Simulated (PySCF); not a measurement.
Job file and geometry (Å, from GFN2-xTB) of an NMR shielding run on `C(=C)/C=C(\C)S[SiH2]Cl`, C5H9ClSSi, GIAO PBE0/pcSseg-1 NMR shielding, non-relativistic, gas phase (PySCF); density fitting, a coarse starting grid and PySCF grid level 2 are the driver's defaults:

```
$ OMP_NUM_THREADS=1 python probes_run.py task.json out

{"job": {"kind": "nmr", "xc": "PBE0", "basis": "pcSseg-1"}, "charge": 0, "multiplicity": 1}
C      3.094742    -0.864529     1.162998
C      2.120019    -0.198840     0.549748
C      0.838026    -0.789799     0.252409
C     -0.195500    -0.178102    -0.333153
C     -0.253066     1.231296    -0.818109
S     -1.680307    -1.141726    -0.607735
Si    -3.113163    -0.076579     0.586804
Cl    -2.287376     0.458123     2.344071
H      2.971801    -1.891311     1.465154
H      4.043529    -0.407616     1.385477
H      2.274029     0.832525     0.265710
H      0.720533    -1.824445     0.545005
H     -0.837169     1.284738    -1.735014
H     -0.731243     1.868565    -0.071368
H      0.742856     1.618887    -1.015742
H     -4.177874    -1.042910     0.766608
H     -3.536835     1.133751    -0.103312
```

Question: What does the program print?

Answer: 
```
coarse grid: 15888 points
cycle   1  E = -1343.0361722140  dE =  9.272e-01  |g| = 4.370e-01  |ddm| = 3.929e+00
cycle   2  E = -1343.0153834948  dE =  2.079e-02  |g| = 5.256e-01  |ddm| = 1.055e+00
cycle   3  E = -1343.0878175284  dE = -7.243e-02  |g| = 1.028e-01  |ddm| = 6.457e-01
cycle   4  E = -1343.0902501271  dE = -2.433e-03  |g| = 4.522e-02  |ddm| = 1.532e-01
cycle   5  E = -1343.0907564050  dE = -5.063e-04  |g| = 1.041e-02  |ddm| = 6.168e-02
cycle   6  E = -1343.0907860695  dE = -2.966e-05  |g| = 3.739e-03  |ddm| = 1.842e-02
cycle   7  E = -1343.0907891858  dE = -3.116e-06  |g| = 1.307e-03  |ddm| = 4.168e-03
final grid: 139808 points
cycle   8  E = -1343.1391101253  dE = -3.709e-05  |g| = 8.612e-03  |ddm| = 3.870e-02
cycle   9  E = -1343.1391026897  dE =  7.436e-06  |g| = 9.837e-03  |ddm| = 1.927e-02
cycle  10  E = -1343.1391280451  dE = -2.536e-05  |g| = 8.239e-04  |ddm| = 1.210e-02
cycle  11  E = -1343.1391281861  dE = -1.410e-07  |g| = 3.997e-04  |ddm| = 1.535e-03
cycle  12  E = -1343.1391282250  dE = -3.893e-08  |g| = 1.027e-04  |ddm| = 4.706e-04
cycle  13  E = -1343.1391282279  dE = -2.850e-09  |g| = 2.790e-05  |ddm| = 1.448e-04
cycle  14  E = -1343.1391282280  dE = -1.769e-10  |g| = 7.827e-06  |ddm| = 3.433e-05
converged SCF energy = -1343.1391282280

GIAO shielding tensors (ppm)
atom      isotropic    diamagn.    paramagn.     s11        s22        s33       span
  0 C       60.613     252.596    -191.983    -46.248     67.136    160.950    207.198
  1 C       47.640     256.363    -208.723    -69.823     48.603    164.141    233.963
  2 C       40.213     253.986    -213.773    -62.793     59.331    124.100    186.893
  3 C       50.711     263.725    -213.014    -44.666     59.941    136.859    181.524
  4 C      163.599     249.695     -86.096    143.487    161.401    185.910     42.423
  5 S      493.144    1059.502    -566.358    335.764    449.213    694.456    358.692
  6 Si     360.352     878.636    -518.284    301.987    370.113    408.956    106.968
  7 Cl     972.532    1149.834    -177.302    889.915    998.617   1029.065    139.150
  8 H       26.123      30.966      -4.843     22.795     25.200     30.375      7.580
  9 H       26.174      28.347      -2.174     23.630     25.135     29.755      6.125
 10 H       24.922      33.216      -8.293     21.479     23.010     30.279      8.801
 11 H       24.888      34.982     -10.093     21.021     22.449     31.195     10.174
 12 H       29.662      30.707      -1.045     24.943     29.198     34.845      9.902
 13 H       29.582      31.532      -1.951     24.945     30.041     33.759      8.814
 14 H       29.054      31.789      -2.735     23.754     28.131     35.279     11.525
 15 H       26.405      27.466      -1.061     22.207     24.140     32.869     10.663
 16 H       25.866      28.439      -2.573     21.663     24.358     31.577      9.914
```

Question: Turn these shieldings into chemical shifts. References, each an isolated molecule treated in the same way: 13C (σ = 186.93 ppm) and 29Si (σ = 349.16 ppm) and 1H (σ = 31.72 ppm) against TMS; CS2 for 33S (σ = 503.73 ppm); 35Cl (σ = 949.78 ppm) vs HCl.

Answer: Averaging equivalent atoms: C 2: 146.7; C 1: 139.3; C 3: 136.2; C 0: 126.3; C 4: 23.3; S 5: 11; Si 6: -11.2; Cl 7: -23; H 11: 6.83; H 10: 6.79; H 8: 5.59; H 15/16: 5.58; H 9: 5.54; H 12/13/14: 2.28 ppm. 

Size and cost of the density-fitted run: 202 basis functions, 85 s wall time on 1 thread of an Arm Neoverse N1, shared host; peak memory 0.91 GiB.
